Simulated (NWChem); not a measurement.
|  | SMILES | formula | geometry optimised at |
|---|---|---|---|
| A | [Cl][Bi]([Cl])[Cl] | BiCl3 | PBE0/def2-SVP |
| B | [Cl][GeH]([Cl])[Cl] | GeHCl3 | PBE0/def2-SVP |
| C | [O]=[Ba] | BaO | PBE0-D3(BJ)/def2-TZVP |
| D | [ZrH4] | ZrH4 | PBE0/def2-SVP |

**Question.** Rank by dipole moment, lowest first, as NWChem gives it at MN15-L/def2-SVP; def2 core potentials past Kr.

**Answer.** D (0.00 D), B (1.50 D), A (4.45 D), C (7.17 D)
